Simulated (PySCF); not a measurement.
Isomers of C4H6N2O, one GFN2-xTB conformer each. Single-point energies are computed at PBE0/pcSseg-1 (PySCF, gas phase, no added dispersion term), electronic only.

Question: Rank them by PBE0/pcSseg-1 energy, lowest first (kcal/mol).
A. `[CH3:1][CH2:2][c:3]1[n:4][n:5][cH:6][o:7]1` with C1–C2–C3–N4 93°
B. `[CH3:1][CH2:2][c:3]1[n:4][cH:5][n:6][o:7]1` with C1–C2–C3–N4 -93°
C. `[H]/[N:4]=[CH:3]\[C:2](=[CH2:1])[NH:5][CH:6]=[O:7]` with C1–C2–C3–N4 180°, C1–C2–N5–C6 0°, C2–N5–C6–O7 0°

Answer: A (0.0), C (3.0), B (5.0).

As drawn, the lowest has an N–N linkage, which the highest lacks; the highest has an N–O linkage, which the lowest lacks. Neighbours under 2.5 kcal/mol apart ([H]/N=C\C(=C)NC=O and CCc1ncno1) can change places with a better method, another conformer or zero-point energy. GFN2-xTB itself gives, in the same order: 0.0, 32.4, 10.5. Both levels put the same isomer lowest; measured from each level's own lowest isomer, the values differ by up to 29.4 kcal/mol ([H]/N=C\C(=C)NC=O: 32.4 against 3.0).

Question: Which frontier levels, dipoles and rotational constants go with these structures?

Answer: 
```tsv
SMILES	HOMO (eV, PBE0/pcSseg-1)	LUMO (eV)	dipole (D)	A, B, C (MHz)
CCc1nnco1	-7.90	-0.37	3.56	7176, 2025, 1789
[H]/N=C\C(=C)NC=O	-7.30	-1.58	1.56	6161, 1749, 1363
CCc1ncno1	-8.29	-0.65	2.09	7167, 2025, 1790
```

Question: As an exercise, what shares would exp(−E/RT) give at 1000 K from these electronic energies alone (no entropy, no degeneracies)?

Answer: RT = 1.987 kcal/mol: CCc1nnco1 76.8 %, [H]/N=C\C(=C)NC=O 17.1 %, CCc1ncno1 6.1 %.

Time and hardware: 3 timed runs behind this (PBE0/pcSseg-1 NMR shielding; inputs of 13 atoms) took 16 to 30 s of wall time each, on one thread of Arm Neoverse N1 (where recorded). Some hosts were shared with other jobs, which can slow a run.
